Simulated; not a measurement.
Ta I, 73 electrons, occupied as [Xe] 4f14 5d4.5 6s0.5 (fractional occupations, a model configuration). All-electron calculation, Dirac Kohn-Sham, LDA (Slater exchange, Perdew-Wang correlation), spin-unpolarised, spherical densities, point nucleus; open shells are shared between the two j in proportion to 2j + 1. Program: a radial shooting solver on a logarithmic mesh with Libxc functionals.

Spin-orbit splittings of the eigenvalues, e(l+1/2) - e(l-1/2), with zeta = 2 splitting/(2l+1) and mean radii in bohr:

\begin{tabular}{lrrrrr}
shell & occ. & splitting (eV) & zeta (eV) & <r> j=l-1/2 & <r> j=l+1/2 \\ \hline
2p & 6 & 1269 & 845.9 & 0.06489 & 0.07273 \\
3p & 6 & 273.1 & 182.1 & 0.1944 & 0.2090 \\
3d & 10 & 59.53 & 23.81 & 0.1830 & 0.1875 \\
4p & 6 & 63.12 & 42.08 & 0.4645 & 0.4979 \\
4d & 10 & 11.60 & 4.639 & 0.5166 & 0.5282 \\
4f & 14 & 1.985 & 0.5671 & 0.6347 & 0.6459 \\
5p & 6 & 8.743 & 5.829 & 1.225 & 1.337 \\
5d & 4.5 & 0.5070 & 0.2028 & 2.377 & 2.532 \\
\end{tabular}

Timing: the calculation behind this took 0.14 s of wall time on one thread (processor not recorded).
